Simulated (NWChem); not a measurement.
```json
[
 {"": "A", "SMILES": "N[Si@](O)([SiH3])Cl", "formula": "Si2NH6OCl", "geometry optimised at": "PBE0/def2-SVP"},
 {"": "B", "SMILES": "C#CB(F)OC#N", "formula": "C3HBFNO", "geometry optimised at": "B3LYP/6-31G* (spherical d)"},
 {"": "C", "SMILES": "N[Si@@H](Cl)O[SiH3]", "formula": "Si2NH6OCl", "geometry optimised at": "PBE0/def2-SVP"},
 {"": "D", "SMILES": "O=C=NB(C#C)F", "formula": "C3HBFNO", "geometry optimised at": "B3LYP/6-31G* (spherical d)"}
]
```

Q: Rank by dipole moment, lowest first, as NWChem gives it at PBE/def2-TZVP. Flexible species stand in one conformer each, which need not be the lowest.

A: D (1.77 D), C (2.26 D), A (2.56 D), B (3.17 D)
